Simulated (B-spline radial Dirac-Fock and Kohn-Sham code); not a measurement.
**Diagram lines of Fr²¹⁺**

System: the Fr²¹⁺ ion, [Kr] 4d10 4f14 5s2 5p4.

The run's input, task.json:

```json
{"items": [{
  "Z": 87,
  "q": 21,
  "cfg": [[1, 0, 2], [2, 0, 2], [2, 1, 6], [3, 0, 2], [3, 1, 6], [3, 2, 10], [4, 0, 2], [4, 1, 6], [4, 2, 10], [4, 3, 14], [5, 0, 2], [5, 1, 4]],
  "A": 223,
  "rrms": 5.6951,
  "do": ["binding"]
}]}
```

Launch: `python xray_run.py task.json out`

Calculated with a B-spline atomic structure program, using ΔSCF Dirac-Fock with Breit, self-energy and vacuum polarisation, finite nucleus, configuration average. A line energy is the difference of two single-hole energies; the list is a selection of electric-dipole transitions between resolved j subshells. No correlation.

```
        line  energy (keV)  wavelength (Å)
Kβ2'' (K-N2)       100.147         0.12380
  Kβ1 (K-M3)        97.479         0.12719
  Kβ3 (K-M2)        96.819         0.12806
  Kα1 (K-L3)        86.104         0.14399
  Kα2 (K-L2)        83.228         0.14897
       L2-O1        17.741         0.69884
 Lγ2 (L1-N2)        17.658         0.70215
 Lγ1 (L2-N4)        17.328         0.71551
 Lγ5 (L2-N1)        16.772         0.73925
 Lβ3 (L1-M3)        14.990         0.82713
 Lβ7 (L3-O1)        14.865         0.83407
 Lβ1 (L2-M4)        14.781         0.83883
 Lβ2 (L3-N5)        14.483         0.85604
Lβ15 (L3-N4)        14.452         0.85793
 Lβ4 (L1-M2)        14.329         0.86524
 Lβ6 (L3-N1)        13.895         0.89229
  Lη (L2-M1)        13.259         0.93507
 Lα1 (L3-M5)        12.040          1.0298
 Lα2 (L3-M4)        11.904          1.0415
  Lℓ (L3-M1)        10.383          1.1941
```
